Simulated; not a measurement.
All-electron atom: Po XL in [Kr] 4d9 (the NIST ground configuration). Method: scalar-relativistic Kohn-Sham, LB94 model potential, spin-polarised, spherical densities, finite nucleus; open shells are filled with parallel spins first (spin-orbit coupling, left out, can overturn this in heavy ions); Fermi nuclear charge, rms radius 5.5628 fm; computed with a radial shooting solver on a logarithmic mesh with Libxc functionals.

Unscreened Slater integrals over Kohn-Sham orbitals (cm^-1). They are taken over the spin-up orbitals.

integral    value
F0(4d,4d)  540190
F2(4d,4d)  275400
F4(4d,4d)  187360
F0(4d,4p)  540280
F2(4d,4p)  277140
G1(4d,4p)  345380
G3(4d,4p)  220950
F0(4d,4s)  552010
G2(4d,4s)  275740
F0(4p,4p)  541810
F2(4p,4p)  282640
F0(4p,4s)  553330
G1(4p,4s)  373110
F0(4s,4s)  566100

Derived for the open shells (J is the average intra-shell exchange parameter used in DFT+U). 4d: Racah B = F2/49 - 5 F4/441 = 3496 cm^-1, C = 35 F4/441 = 14870 cm^-1, C/B = 4.25, F4/F2 = 0.680, J = (F2 + F4)/14 = 33050 cm^-1.

Cost: the run behind this took 0.15 s on one thread (processor not recorded).
